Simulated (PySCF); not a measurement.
PySCF input (M06-2X/def2-TZVPD):

```python
from pyscf import gto, scf, dft

mol = gto.M(
    atom='''
    Ge   -0.38631198    0.31693789   -0.30276315
    O    -1.59573108   -0.84364772   -0.35082464
    Cl    1.47810778   -0.19957827    0.73500107
    ''',
    basis='def2-tzvpd',
    charge=1,
    spin=0,
    verbose=4,
)

mf = dft.RKS(mol, xc='m062x').density_fit(auxbasis='def2-universal-jkfit')
mf.grids.level = 4
mf.conv_tol = 1e-9
mf.max_cycle = 100
mf.max_memory = 1500
mf.kernel()
if not mf.converged:
    mf = mf.newton()
    mf.kernel(mf.make_rdm1())
mf.analyze()
```

Output:

```
PySCF version 2.14.0

[INPUT] verbose = 4
[INPUT] num. atoms = 3
[INPUT] num. electrons = 56
[INPUT] charge = 1
[INPUT] spin (= nelec alpha-beta = 2S) = 0
[INPUT] symmetry False subgroup None
[INPUT] Mole.unit = angstrom
[INPUT] Symbol           X                Y                Z      unit          X                Y                Z       unit  Magmom
[INPUT]  1 Ge    -0.386311980000   0.316937890000  -0.302763150000 AA   -0.730023840838   0.598925810598  -0.572139434111 Bohr   0.0
[INPUT]  2 O     -1.595731080000  -0.843647720000  -0.350824640000 AA   -3.015494709656  -1.594263136414  -0.662962487349 Bohr   0.0
[INPUT]  3 Cl     1.478107780000  -0.199578270000   0.735001070000 AA    2.793218886789  -0.377148270714   1.388950723562 Bohr   0.0

nuclear repulsion = 233.568543865788
number of shells = 48
number of NR pGTOs = 233
number of NR cGTOs = 140
basis = def2-tzvpd
ecp = {}

******** <class 'pyscf.df.df_jk.DFRKS'> ********
method = DFRKS
initial guess = minao
damping factor = 0
level_shift factor = 0
DIIS = <class 'pyscf.scf.diis.CDIIS'>
diis_start_cycle = 1
diis_space = 8
diis_damp = 0
SCF conv_tol = 1e-09
SCF conv_tol_grad = None
SCF max_cycles = 100
direct_scf = False
XC library pyscf.dft.libxc version 7.1.2
    S. Lehtola, C. Steigemann, M. J. T. Oliveira, and M. A. L. Marques,  SoftwareX 7, 1–5 (2018)
XC functionals = m062x
    Y. Zhao and D. G. Truhlar,  Theor. Chem. Acc. 120, 215 (2008)
    Y. Zhao and D. G. Truhlar,  Theor. Chem. Acc. 120, 215 (2008)
radial grids:
    Treutler-Ahlrichs [JCP 102, 346 (1995); DOI:10.1063/1.469408] (M4) radial grids

becke partition: Becke, JCP 88, 2547 (1988); DOI:10.1063/1.454033
pruning grids: <function nwchem_prune>
grids dens level: 4
symmetrized grids: False
atomic radii adjust function: <function treutler_atomic_radii_adjust>
small_rho_cutoff = 0
Set gradient conv threshold to 3.16228e-05
Initial guess from minao.
tot grids = 87136
******** <class 'pyscf.df.df.DF'> ********
auxbasis = def2-universal-jkfit
init E= -2611.82014625607
  HOMO = -0.41334732673332  LUMO = -0.248859167022516  gap/eV = 4.47595
cycle= 1 E= -2611.72858561913  delta_E= 0.0916  |g|= 1.09  |ddm|= 1.85
  HOMO = -0.481303429801514  LUMO = -0.422103587699397  gap/eV = 1.61091
cycle= 2 E= -2608.84571936001  delta_E= 2.88  |g|= 3.28  |ddm|= 3.02
  HOMO = -0.624248948033049  LUMO = -0.509741326864244  gap/eV = 3.11591
cycle= 3 E= -2611.96860892384  delta_E= -3.12  |g|= 0.496  |ddm|= 2.37
[...]
cycle= 15 E= -2612.03618550417  delta_E= -1.33e-10  |g|= 4.23e-06  |ddm|= 3.53e-05
  HOMO = -0.639408393174005  LUMO = -0.436687254998951  gap/eV = 5.51632
Extra cycle  E= -2612.03618550417  delta_E= 2.27e-12  |g|= 7.65e-06  |ddm|= 8.9e-06
converged SCF energy = -2612.03618550417
**** SCF Summaries ****
Total Energy =                       -2612.036185504166951
Nuclear Repulsion Energy =             233.568543865787831
One-electron Energy =                -4082.794811211095748
Two-electron Energy =                 1237.190081841141136
Two-electron Coulomb Energy =         1352.719500973993945
DFT Exchange-Correlation Energy =     -115.529419132852738
HOMO-LUMO gap [eV] =                     5.516323145295168
**** MO energy ****
MO #1   energy= -401.401719171679  occ= 2
MO #2   energy= -102.936507426146  occ= 2
MO #3   energy= -50.9071936394041  occ= 2
MO #4   energy= -45.4323288888035  occ= 2
MO #5   energy= -45.4314108807314  occ= 2
MO #6   energy= -45.4288609869769  occ= 2
MO #7   energy= -19.9301069353887  occ= 2
MO #8   energy= -10.0955374232855  occ= 2
MO #9   energy= -7.81780197326609  occ= 2
MO #10  energy= -7.81163012716468  occ= 2
MO #11  energy= -7.81133795534185  occ= 2
MO #12  energy= -6.87266386945967  occ= 2
MO #13  energy= -5.03854711212173  occ= 2
MO #14  energy= -5.03598630766536  occ= 2
MO #15  energy= -5.02898174919937  occ= 2
MO #16  energy= -1.77702741194234  occ= 2
MO #17  energy= -1.77563693323553  occ= 2
MO #18  energy= -1.77253958373019  occ= 2
MO #19  energy= -1.76939219999244  occ= 2
MO #20  energy= -1.76652781392691  occ= 2
MO #21  energy= -1.31690453227919  occ= 2
MO #22  energy= -1.18355193567263  occ= 2
MO #23  energy= -0.824176922975745 occ= 2
MO #24  energy= -0.696855968485417 occ= 2
MO #25  energy= -0.676475264151706 occ= 2
MO #26  energy= -0.676468467343713 occ= 2
MO #27  energy= -0.647505992722866 occ= 2
MO #28  energy= -0.639408393174005 occ= 2
MO #29  energy= -0.436687254998951 occ= 0
MO #30  energy= -0.302867205797696 occ= 0
MO #31  energy= -0.202804872575254 occ= 0
MO #32  energy= -0.16864912525585  occ= 0
MO #33  energy= -0.140039627567237 occ= 0
MO #34  energy= -0.0942763823619681 occ= 0
MO #35  energy= -0.0876518218219082 occ= 0
MO #36  energy= -0.0839606531228046 occ= 0
MO #37  energy= -0.0759474321188756 occ= 0
MO #38  energy= -0.0687652790570609 occ= 0
MO #39  energy= -0.0565566825370332 occ= 0
MO #40  energy= -0.0518299839785163 occ= 0
MO #41  energy= -0.0384608716084856 occ= 0
MO #42  energy= -0.0194482862208135 occ= 0
MO #43  energy= -0.00286652008182808 occ= 0
MO #44  energy= 0.0169104428699811 occ= 0
MO #45  energy= 0.0248716014266004 occ= 0
MO #46  energy= 0.0415210588707454 occ= 0
MO #47  energy= 0.0575610287115478 occ= 0
MO #48  energy= 0.0731097824847272 occ= 0
MO #49  energy= 0.0831754025455022 occ= 0
MO #50  energy= 0.0875421345331688 occ= 0
MO #51  energy= 0.100773740046792  occ= 0
MO #52  energy= 0.137412319251402  occ= 0
MO #53  energy= 0.148971893968075  occ= 0
MO #54  energy= 0.176376832877645  occ= 0
MO #55  energy= 0.200016108757845  occ= 0
MO #56  energy= 0.221032150893105  occ= 0
MO #57  energy= 0.227612393382573  occ= 0
MO #58  energy= 0.25141418538235   occ= 0
MO #59  energy= 0.264953260586157  occ= 0
MO #60  energy= 0.265450011152282  occ= 0
MO #61  energy= 0.305508058357859  occ= 0
MO #62  energy= 0.326486099623768  occ= 0
MO #63  energy= 0.358841043161205  occ= 0
MO #64  energy= 0.371107718027543  occ= 0
MO #65  energy= 0.383220420357808  occ= 0
MO #66  energy= 0.40985072377126   occ= 0
MO #67  energy= 0.427399307087554  occ= 0
MO #68  energy= 0.431450703442005  occ= 0
MO #69  energy= 0.432912736612354  occ= 0
MO #70  energy= 0.440061894071713  occ= 0
MO #71  energy= 0.467491382788475  occ= 0
MO #72  energy= 0.482271101123814  occ= 0
MO #73  energy= 0.546293809494053  occ= 0
MO #74  energy= 0.562676149111276  occ= 0
MO #75  energy= 0.632639019396668  occ= 0
MO #76  energy= 0.668746249881681  occ= 0
MO #77  energy= 0.774900817240297  occ= 0
MO #78  energy= 0.779534240178176  occ= 0
MO #79  energy= 0.783059454037749  occ= 0
MO #80  energy= 0.823851555093     occ= 0
MO #81  energy= 0.825946345469364  occ= 0
MO #82  energy= 0.845170309122912  occ= 0
MO #83  energy= 0.856421255281561  occ= 0
MO #84  energy= 0.914484622186078  occ= 0
MO #85  energy= 0.935651259962374  occ= 0
MO #86  energy= 0.938182845098054  occ= 0
MO #87  energy= 1.00270972980357   occ= 0
MO #88  energy= 1.02063747412984   occ= 0
MO #89  energy= 1.1177862075124    occ= 0
MO #90  energy= 1.27392612433993   occ= 0
MO #91  energy= 1.56209992040039   occ= 0
MO #92  energy= 1.58091194653685   occ= 0
MO #93  energy= 1.71231251932916   occ= 0
MO #94  energy= 1.71529814172273   occ= 0
MO #95  energy= 1.74164606104431   occ= 0
MO #96  energy= 1.74282473198626   occ= 0
MO #97  energy= 1.75178892260208   occ= 0
MO #98  energy= 1.80649897870062   occ= 0
MO #99  energy= 1.8088520415263    occ= 0
MO #100 energy= 1.86420669216895   occ= 0
MO #101 energy= 1.86784062197974   occ= 0
MO #102 energy= 1.89289492061224   occ= 0
MO #103 energy= 1.92547661845027   occ= 0
MO #104 energy= 1.95185298382085   occ= 0
MO #105 energy= 2.05926074803156   occ= 0
MO #106 energy= 2.08802913433085   occ= 0
MO #107 energy= 2.09756649326366   occ= 0
[...]
```

This state (charge 1, singlet) is run at the relaxed geometry of the species with charge 0 and multiplicity 2.
